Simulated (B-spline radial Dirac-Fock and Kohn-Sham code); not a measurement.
Electron momentum distribution of Fm¹³⁺: Compton profiles

System: Fm¹³⁺ in the configuration 1s2 2s2 2p6 3s2 3p6 3d10 4s2 4p6 4d10 4f14 5s2 5p6 5d10 5f5 6s2 6p2.

Level of theory: the impulse approximation on relativistic Hartree-Fock (Dirac-Fock) wave functions, averaged over the configuration; a B-spline atomic structure program. pz is in atomic units of momentum; subshell profiles are per electron, for a selection of subshells; open shells are spread over both j values by their weights.

| pz | J total | J 4p3/2 | J 5d5/2 | J 6s1/2 | J 6p3/2 |
| --- | --- | --- | --- | --- | --- |
| 0 | 6.578 | 0.0702 | 0.118 | 0.371 | 0.273 |
| 0.14 | 6.565 | 0.0702 | 0.118 | 0.365 | 0.273 |
| 0.19 | 6.554 | 0.0702 | 0.118 | 0.360 | 0.273 |
| 0.27 | 6.529 | 0.0702 | 0.118 | 0.350 | 0.273 |
| 0.37 | 6.486 | 0.0702 | 0.118 | 0.332 | 0.272 |
| 0.52 | 6.400 | 0.0702 | 0.118 | 0.299 | 0.268 |
| 0.72 | 6.249 | 0.0702 | 0.118 | 0.247 | 0.257 |
| 1 | 5.989 | 0.0701 | 0.118 | 0.171 | 0.225 |
| 1.4 | 5.585 | 0.0699 | 0.117 | 0.0906 | 0.155 |
| 1.9 | 5.120 | 0.0692 | 0.113 | 0.0506 | 0.0730 |
| 2.7 | 4.441 | 0.0665 | 0.0958 | 0.0455 | 0.0281 |
| 3.7 | 3.504 | 0.0597 | 0.0600 | 0.0249 | 0.0245 |
| 5.2 | 2.438 | 0.0437 | 0.0185 | 0.00696 | 0.00698 |
| 7.2 | 1.793 | 0.0217 | 0.00619 | 0.00549 | 0.00323 |
| 10 | 1.211 | 0.00714 | 0.00515 | 0.00127 | 0.00157 |
| 14 | 0.6938 | 0.00538 | 0.00142 | 0.000807 | 0.000364 |
| 19 | 0.3926 | 0.00326 | 0.000464 | 0.000263 | 0.000283 |
| 27 | 0.1864 | 0.000594 | 0.000369 | 8.07e-05 | 5.17e-05 |
| 37 | 0.08751 | 0.000373 | 0.000132 | 4.99e-05 | 2.49e-05 |
| 52 | 0.03546 | 0.000230 | 2.10e-05 | 7.60e-06 | 1.62e-05 |

J(0) = 6.578. The 6s1/2 subshell gives the largest part, 11 %.

Mean momentum ⟨p⟩ by subshell (a.u.): 1s1/2 132, 2s1/2 46.8, 2p1/2 60.3, 2p3/2 45.6, 3s1/2 22.8, 3p1/2 27.1, 3p3/2 22.7, 3d3/2 27.3, 3d5/2 26.0, 4s1/2 12.3, 4p1/2 13.8, 4p3/2 12.1, 4d3/2 13.6, 4d5/2 13.1, 4f5/2 14.5, 4f7/2 14.3, 5s1/2 6.43, 5p1/2 6.94, 5p3/2 6.13, 5d3/2 6.44, 5d5/2 6.21, 5f5/2 5.92, 5f7/2 5.82, 6s1/2 3.41, 6p1/2 3.58, 6p3/2 3.23.

Values without a named source are computed, but for edge energies of neutral atoms, which are taken from tables.
